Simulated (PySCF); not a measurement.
Isomers of C7H14. The calculation used TDDFT PBE0/def2-SVPD, vertical, gas phase, core orbitals frozen in the response in PySCF 2.14.0, density-fitted response routines. Geometries: GFN2-xTB; one conformer of each isolated species. Triplets are in the Tamm–Dancoff approximation.

A. 2,4-dimethyl-1-pentene (`C=C(C)CC(C)C`)
B. butylcyclopropane (`CCCCC1CC1`)
C. 2-methyl-2-hexene (`CCCC=C(C)C`)
D. 1-heptene (`C=CCCCCC`)

Lowest singlet levels (six at most, fewer where fewer were computed) with oscillator strengths:

1. 6.69 eV (f 0.017); 7.03 eV (f 0.284); 7.42 eV (f 0.027); 7.49 eV (f 0.008); 7.88 eV (f 0.003); 8.03 eV (f 0.069); T1 4.38 eV
2. 7.19 eV (f 0.028); 7.44 eV (f 0.465); 7.61 eV (f 0.017); 7.64 eV (f 0.008); 7.93 eV (f 0.013); 7.98 eV (f 0.026); T1 4.47 eV
3. 6.24 eV (f 0.011); 6.65 eV (f 0.264); 6.95 eV (f 0.005); 7.05 eV (f 0.045); 7.38 eV (f 0.086); 7.79 eV (f 0.005); T1 4.25 eV
4. 7.66 eV (f 0.006); 7.95 eV (f 0.002); 7.99 eV (f 0.005); 8.02 eV (f 0.028); 8.19 eV (f 0.004); 8.30 eV (f 0.005); T1 7.53 eV

Question: Which spectrum belongs to which structure?

Answer: 1 = A, 2 = D, 3 = C, 4 = B.
- A: S1 at 6.69 eV, HOMO→LUMO+1 (78%), HOMO→LUMO (15%); Löwdin shares by element: HOMO carbon 80% or more (atoms not listed hold the other 20%); LUMO carbon 55% or more, hydrogen 13% or more (atoms not listed hold the other 32%); HOMO -7.06 and LUMO 0.46 eV.
- B: S1 at 7.66 eV, HOMO→LUMO (77%), HOMO→LUMO+1 (18%); Löwdin shares by element: HOMO carbon 72% or more (atoms not listed hold the other 28%); LUMO carbon 42% or more (atoms not listed hold the other 58%); HOMO -7.84 and LUMO 0.88 eV.
- C: S1 at 6.24 eV, HOMO→LUMO+1 (64%), HOMO→LUMO (34%); Löwdin shares by element: HOMO carbon 76% or more (atoms not listed hold the other 24%); LUMO carbon 48% or more (atoms not listed hold the other 52%); HOMO -6.60 and LUMO 0.59 eV.
- D: S1 at 7.19 eV, HOMO→LUMO+1 (57%), HOMO→LUMO+2 (39%); Löwdin shares by element: HOMO carbon 84% or more (atoms not listed hold the other 16%); LUMO carbon 69% or more, hydrogen 13% or more (atoms not listed hold the other 19%); HOMO -7.35 and LUMO 0.46 eV.

Timing: 4 timed runs behind this (TDDFT PBE0/def2-SVPD; inputs of 21 atoms) needed 47 s to 2.3 min of wall time each, on one thread of various Arm Neoverse and Intel Xeon processors (where recorded). Some hosts were shared with other jobs, which can slow a run.
